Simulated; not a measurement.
Ag(IH)(SiH3) (C3H7AgN2Si), relaxed as a singlet with RKS PBE-D4/def2-SVP, starting from the GFN2-xTB geometry. Force threshold 0.02 eV/Å.

In the def2 sets Ag takes a core potential; there is no spin–orbit coupling. The relaxation made no stability test and no search for a lower SCF solution. No other spin state of charge 0 was run. Another isomer (singlet) lies 0.06 eV lower at PBE-D4/def2-SVP; other spin states weren't run for this one.

Start:

```xyz
14

Ag   -0.6569    1.0289   -0.9268
C     0.3422   -0.5111    0.4431
C     0.7254   -2.3509    1.6762
C     1.7984   -1.5381    1.8131
N    -0.1424   -1.7018    0.8390
N     1.5377   -0.4287    1.0538
Si   -1.7503    2.6885   -2.4035
H    -1.0366   -2.0624    0.5485
H     0.5176   -3.3123    2.0971
H     2.7004   -1.6589    2.3755
H     2.1577    0.3586    0.9558
H    -2.5389    2.1885   -3.5674
H    -0.8943    3.6917   -3.1012
H    -2.7601    3.6079   -1.8032
```

| step | energy (eV) | largest force component (eV/Å) | SCF passes |
| --- | --- | --- | --- |
| 1 | -18063.4272 | 2.354 | 20 |
| 2 | -18063.6420 | 0.811 | 20 |
| 3 | -18063.6558 | 0.120 | 21 |
| 4 | -18063.6562 | 0.062 | 22 |
| 5 | -18063.6564 | 0.011 | 22 |

Force components are those of the run's own axes.

End:

```xyz
14

Ag   -0.6411    0.9943   -0.8941
C     0.2897   -0.4380    0.3863
C     0.6937   -2.3171    1.6365
C     1.7806   -1.4912    1.7738
N    -0.1826   -1.6497    0.7942
N     1.5012   -0.3701    1.0071
Si   -1.7027    2.6162   -2.3391
H    -1.0918   -2.0036    0.4947
H     0.4844   -3.3023    2.0633
H     2.7059   -1.6142    2.3442
H     2.1182    0.4358    0.9005
H    -2.4825    2.0262   -3.5022
H    -0.7560    3.5971   -3.0104
H    -2.7171    3.5167   -1.6546
```

By distances, no bond broke or formed. The bond that changes most is Ag1–C2, from 2.29 to 2.13 Å (atoms count from 1).

No frequencies were taken in this run, so the end may be a saddle point.

Run time 8.5 s (4 threads of Arm Neoverse V1 on a shared host).
